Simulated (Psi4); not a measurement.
Cl$_{2}$Mn (SMILES [Cl][Mn][Cl]), sextet, geometry from GFN2-xTB (such geometries of metal compounds can be far from the true shape).

Here is a job for Psi4.
```
memory 2 GB

molecule {
0 6
  Mn    0.00000000    0.00000000    0.00000000
  Cl    0.00000000    0.00000000    1.97614452
  Cl   -0.00000000   -0.00000000   -1.97614452
}

set basis 3-21g
set reference uks

energy('svwn')
print_variables()
```

**Question.** Predict the total energy from Psi4 1.11 with SVWN/3-21G.

**Answer.** -2057.417016 Ha

**Question.** Estimate the nuclear repulsion energy that SVWN/3-21G returns for this input.

**Answer.** 266.3098 Eh

**Question.** What is the computed dipole moment (SVWN/3-21G)?

**Answer.** 0.00 D

**Question.** What number of basis functions does SVWN/3-21G give?

**Answer.** 55

**Question.** Predict the <S^2> from SVWN/3-21G.

**Answer.** 8.759

These values belong to the state on which the SCF converged, which isn't shown to be the lowest.
